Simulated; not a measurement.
Reactions of FH₄NSi, SMILES `N[SiH2]F`.

Isolated molecules relaxed with PBE0-D4/def2-TZVP; ΔE leaves out vibrations. CCSD(T)/CBS adds triple-zeta CCSD(T) − MP2 to the extrapolated MP2 energy (def2 sets, frozen cores). This one scheme is used for every species. def2 core potentials past Kr. For Sn outer-core shells are correlated without core-valence functions, which leaves a few kJ/mol of doubt a bond. One conformer a species, not always the lowest.

(1) Order these by ΔE at CCSD(T)/CBS, lowest first. (Estimate.)
A. `N[SiH2]F` + `BN[SiH3]` → `BN([SiH3])[SiH2]F` + NH₃
B. `N[SiH2]F` + `CN[SiH2]O` → `CN([SiH2]O)[SiH2]F` + NH₃
C. `N[SiH2]F` + CH₃NH₂ → `NC[SiH2]N` + H–F
D. `N[SiH2]F` + `O[SiH2][SiH2][SnH3]` → `O[SiH2][SiH2][SiH2]F` + `[NH2][SnH3]`
E. `N[SiH2]F` + `CC(=O)O` → `CC(=O)O[SiH2]F` + NH₃
F. `N[SiH2]F` + `N[Si](O)(O)O` → `N[SiH2]O[Si](N)(O)O` + H–F
G. `N[SiH2]F` + `[AlH2][SH]` → `N[SiH2][S][AlH2]` + H–F
H. `N[SiH2]F` + `N[SiH](O)S` → `N[SiH2]S[SiH](N)O` + H–F

Largest T1 diagnostic: 0.015, for `CC(=O)O`.

Results:

(1) E (-27.6 kJ/mol), B (-10.3 kJ/mol), A (+10.1 kJ/mol), F (+24.9 kJ/mol), H (+65.4 kJ/mol), G (+79.8 kJ/mol), D (+121.4 kJ/mol), C (+162.5 kJ/mol).

Wall times of runs on species here: PBE0-D4/def2-TZVP vibrational analysis (15 runs), 1.2 s to 4.9 min each. They ran on 2 to 4 threads of various AMD EPYC, Arm Neoverse and Intel Xeon processors (where recorded), plus one NVIDIA H100 GPU for one of the runs. Some shared hosts and GPUs; development build.
